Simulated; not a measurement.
Results of a calculation; reference values are marked as such.
Q: Coulomb parameter of the 6d shell of the dubnium ion Db2+ in the model configuration [Rn] 5f14 6d2 7s1, as a second difference U = [E(n + 0.5) + E(n - 0.5) - 2 E(n)] / (0.5)^2 with all orbitals relaxed. "Bare": the charge of the atom changes with n. "Screened": the 7s shell takes up the change at fixed total charge, which measures U(6d,6d) + U(7s,7s) - 2 U(6d,7s). Level of theory: scalar-relativistic Kohn-Sham, SCAN, spin-unpolarised, spherical densities, finite nucleus; meta-GGA in the generalised Kohn-Sham scheme; Fermi nuclear charge, rms radius 5.96 fm (estimated from 0.836 A^(1/3) + 0.57 fm) (a radial shooting solver on a logarithmic mesh with Libxc functionals). Estimate both.

A: U(bare) = 9.597 eV, U(screened by 7s) = 0.098 eV, against the Slater integral F0(6d,6d) = 11.550 eV with frozen orbitals.

Time and hardware: 5 timed runs behind this needed 0.23 to 0.24 s of wall time each (median 0.23 s), on one thread (processor not recorded).
